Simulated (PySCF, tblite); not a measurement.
Isomers of C4H8NOSi2 (doublet state). Calculated harmonic vibrations of the isolated species, GFN2-xTB (tblite), most abundant isotopes, no scaling. The method is semi-empirical: single wavenumbers can be off by several per cent or more. Modes of hydrogen on silicon can be 10 to 20 % off. One conformer each. Open shells enter through the occupations alone, without spin polarisation, and single modes of such species can be off by tens of per cent.

Electronic energies: B3LYP/pcH-1 single points on the GFN2-xTB geometries (PySCF, gas phase).

| SMILES | electronic energy, lowest = 0 (kJ/mol) |
| --- | --- |
| O=CC#C[SiH2]NC[SiH2] | 170.5 |
| CC#C[SiH]N([SiH3])C=O | 0.0 |
| CC#C[SiH2]N([SiH2])C=O | 6.9 |
| O=CC#C[SiH]NC[SiH3] | 168.9 |
| O=CC#C[SiH2][N]C[SiH3] | 214.9 |
| CC#C[SiH2]N([SiH3])[C]=O | 59.5 |
| O=CC#C[SiH2]N[CH][SiH3] | 152.7 |

How do GFN2-xTB zero-point energies change the relative energies?

| SMILES | ZPE (kJ/mol) | of it from modes above 1550 cm⁻¹ | electronic (kJ/mol) | with ZPE, lowest = 0 (kJ/mol) | lowest mode (cm⁻¹) | rings |
| --- | --- | --- | --- | --- | --- | --- |
| CC#C[SiH]N([SiH3])C=O | 271.4 | 149.3 | 0.0 | 0.0 | 25 | 0 |
| CC#C[SiH2]N([SiH2])C=O | 271.3 | 149.3 | 6.9 | 6.8 | 14i | 0 |
| CC#C[SiH2]N([SiH3])[C]=O | 261.7 | 147.1 | 59.5 | 49.8 | 5 | 0 |
| O=CC#C[SiH2]N[CH][SiH3] | 256.2 | 144.6 | 152.7 | 137.5 | 25 | 0 |
| O=CC#C[SiH]NC[SiH3] | 267.1 | 149.4 | 168.9 | 164.6 | 12 | 0 |
| O=CC#C[SiH2]NC[SiH2] | 266.7 | 150.0 | 170.5 | 165.7 | 22 | 0 |
| O=CC#C[SiH2][N]C[SiH3] | 256.6 | 142.1 | 214.9 | 200.1 | 22 | 0 |

The zero-point energies span 15.2 kJ/mol, from `O=CC#C[SiH2]N[CH][SiH3]` to `CC#C[SiH]N([SiH3])C=O`. Slightly imaginary modes are left out of the zero-point energy: `CC#C[SiH2]N([SiH2])C=O` 14.2i cm⁻¹. The order is unchanged.

And how do the electronic energies of GFN2-xTB itself compare?

`CC#C[SiH]N([SiH3])C=O` 0.0; `CC#C[SiH2]N([SiH2])C=O` 11.4; `CC#C[SiH2]N([SiH3])[C]=O` 32.8; `O=CC#C[SiH2]N[CH][SiH3]` 193.6; `O=CC#C[SiH]NC[SiH3]` 180.3; `O=CC#C[SiH2]NC[SiH2]` 228.3; `O=CC#C[SiH2][N]C[SiH3]` 216.2 kJ/mol, lowest = 0. Against the energies above, taken from the same isomer `CC#C[SiH]N([SiH3])C=O`, the largest difference is 57.8 kJ/mol.

Wall times with 16 atoms in the input: PySCF (7 runs), 67 s to 2.2 min each. They ran on one thread of various AMD EPYC and Arm Neoverse processors. The hosts were shared with other jobs, which can slow a run.
